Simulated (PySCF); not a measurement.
# What settings do to a single point of [Ac(S2)]+

The sound run of [Ac(S2)]+ (singlet) uses PySCF 2.14.0, RKS BP86, Ac Stuttgart RSC 1997 with ECP60, S def2-SVP; non-relativistic Hamiltonian with scalar-relativistic core potentials where named; density fitting; no spin-orbit coupling, grid (50, 194), threshold 1e-8 Eh and 55 cycles, at the relaxed geometry:

```xyz
3

Ac    0.0000    0.0000   -0.3947
S     1.0983    0.0000    1.9842
S    -1.0983    0.0000    1.9842
```

There Ac1 has a Mulliken charge of 1.04 e and the dipole about the centre of mass is 7.87 D. Each run below changes one thing and starts from free metal ions and neutral atoms unless it says otherwise; with 55 cycles, smearing, a level shift and second-order steps follow where DIIS fails, and their cycles count. Energy shifts count from the sound run. On f atoms grids over 110 angular points are at least (60, 302).

```json
{"change": "start from the bare core Hamiltonian, limit 65 cycles", "outcome": "converged", "cycles": "28", "energy shift (eV)": "0.0000", "largest force component (eV/Å)": "0.01", "charge on Ac1 (e)": "1.04", "dipole about the centre of mass (D)": "7.87"}
{"change": "threshold 0.0001", "outcome": "converged", "cycles": "7", "energy shift (eV)": "0.0002", "largest force component (eV/Å)": "0.02", "charge on Ac1 (e)": "1.05", "dipole about the centre of mass (D)": "7.94"}
{"change": "grid (10, 14)", "outcome": "converged", "cycles": "113", "energy shift (eV)": "56.39", "largest force component (eV/Å)": "7.92", "charge on Ac1 (e)": "0.17", "dipole about the centre of mass (D)": "2.58"}
```

How does the run with this change end: all coordinates × 1.05?

outcome converged, cycles 10, energy shift (eV) 0.22, largest force component (eV/Å) 2.22, charge on Ac1 (e) 1.10, dipole about the centre of mass (D) 8.54.

Unsound on purpose, so not properties of the compound: grid (10, 14).

Forces carry noise of the integration grid, about 0.01 to 0.03 eV/Å.

Cost: 6 timed runs behind this (inputs of 3 atoms) took 5.2 to 35 s of wall time each (median 12 s), on 2 threads of AMD EPYC 9R45 (Zen 5). The hosts were shared, so the times are rough.
